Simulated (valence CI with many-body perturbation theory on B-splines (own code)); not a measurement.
The numbers below are computed, except where a source is named.
**Lr⁷¹⁺: what each term of the Hamiltonian does**

Method: configuration interaction combined with many-body perturbation theory (CI+MBPT): four valence electrons over a frozen Dirac-Fock core [Ar] 3d10, a basis of 11 s, 11 p, 9 d, 7 f, 5 g, 2 h, 1 i functions for each j, with the one-electron correlation potential Σ1, the two-electron term Σ2, the three-electron term Σ3, Breit, model QED; selected CI, second order for the rest (own B-spline code, finite nucleus).

No measured spectrum was set against this ion. As an estimate, large intervals hold to a few tenths of a per cent, small ones and those within an open d or f shell to about a per cent.

Each rung adds one term. CI alone is the Dirac-Coulomb CI over the frozen core; QED comes last and gives the full result, which names the levels. Energies are above (4s^2 4p1/2^2) J=0 on the same rung, in eV.

Levels are named by their leading jj configuration (3d3/2^4 stands for four electrons in 3d with j = 3/2), which in mixed levels can hold well under half, so a name can repeat and another be missing. Letters in brackets count levels of one name in rising energy.

```
                     Level  CI alone    + Σ1    + Σ2    + Σ3  + Breit    Full
    (4s^2 4p1/2 4p3/2) J=1     583.0   583.7   584.2   584.2    577.8   578.0
    (4s^2 4p1/2 4p3/2) J=2     589.7   590.4   590.8   590.8    584.3   584.4
    (4s 4p1/2^2 4p3/2) J=2     766.0   766.4   766.9   767.0    764.7   760.3
    (4s 4p1/2^2 4p3/2) J=1     789.0   789.4   789.2   789.3    786.9   782.7
    (4s^2 4p1/2 4d3/2) J=2     845.0   845.3   845.5   845.6    838.6   837.4
    (4s^2 4p1/2 4d3/2) J=1     877.7   877.9   876.8   876.8    870.2   868.9
    (4s^2 4p1/2 4d5/2) J=2     975.6   976.1   975.6   975.6    967.0   966.0
    (4s^2 4p1/2 4d5/2) J=3     977.7   978.2   977.9   977.9    969.0   968.1
    (4s 4p1/2^2 4d3/2) J=1    1029.8  1029.8  1029.9  1030.0   1027.6  1021.8
    (4s 4p1/2^2 4d3/2) J=2    1036.7  1036.7  1036.8  1036.8   1034.2  1028.5
    (4s 4p1/2^2 4d5/2) J=3    1156.3  1156.5  1156.2  1156.2   1151.6  1146.2
    (4s 4p1/2^2 4d5/2) J=2    1169.3  1169.5  1168.9  1169.0   1164.5  1159.1
        (4s^2 4p3/2^2) J=2    1177.8  1179.2  1180.1  1180.1   1167.5  1167.6
        (4s^2 4p3/2^2) J=0    1192.5  1193.8  1194.6  1194.6   1182.1  1182.3
    (4s^2 4p1/2 4f5/2) J=3    1252.5  1252.9  1252.5  1252.4   1242.7  1241.4
    (4s^2 4p1/2 4f5/2) J=2    1263.2  1263.6  1263.2  1263.0   1253.6  1252.3
    (4s^2 4p1/2 4f7/2) J=3    1295.3  1295.9  1295.4  1295.2   1284.6  1283.5
    (4s^2 4p1/2 4f7/2) J=4    1296.0  1296.6  1296.3  1296.2   1285.2  1284.0
(4s 4p1/2 4p3/2^2) J=2 [a]    1340.1  1341.2  1342.4  1342.5   1334.0  1329.7
    (4s 4p1/2 4p3/2^2) J=3    1355.7  1356.8  1357.7  1357.8   1348.9  1344.7
    (4s 4p1/2 4p3/2^2) J=0    1363.8  1364.9  1365.9  1365.9   1357.4  1353.3
(4s 4p1/2 4p3/2^2) J=1 [a]    1378.1  1379.2  1379.5  1379.5   1370.8  1366.7
(4s 4p1/2 4p3/2^2) J=2 [b]    1379.3  1380.5  1380.6  1380.7   1371.7  1367.7
(4s 4p1/2 4p3/2^2) J=1 [b]    1382.3  1383.4  1383.3  1383.3   1374.8  1370.6
    (4s 4p1/2^2 4f5/2) J=2    1438.5  1438.6  1438.1  1438.0   1432.7  1427.0
    (4s 4p1/2^2 4f5/2) J=3    1441.2  1441.4  1440.9  1440.8   1435.4  1429.6
    (4s^2 4p3/2 4d3/2) J=2    1455.7  1456.7  1456.2  1456.3   1443.4  1442.0
    (4s^2 4p3/2 4d3/2) J=3    1457.5  1458.4  1458.3  1458.4   1445.0  1443.9
    (4s^2 4p3/2 4d3/2) J=0    1458.3  1459.2  1458.9  1459.0   1446.2  1445.0
    (4s^2 4p3/2 4d3/2) J=1    1458.7  1459.6  1459.3  1459.3   1446.3  1445.1
    (4s 4p1/2^2 4f7/2) J=4    1477.9  1478.3  1477.8  1477.7   1471.1  1465.4
```

How does the ionisation energy move along the ladder, and which term matters most?

CI alone 5935.5, + Σ1 5937.9, + Σ2 5938.8, + Σ3 5938.6, + Breit 5926.7, + QED 5925.8 eV. The largest step is Breit, -11.8 eV. NIST lists 5920 ± 60 eV (theoretical).

Cost: the run behind this took 3.2 min on one thread of Arm Neoverse V2. The host was shared, so the time is rough.
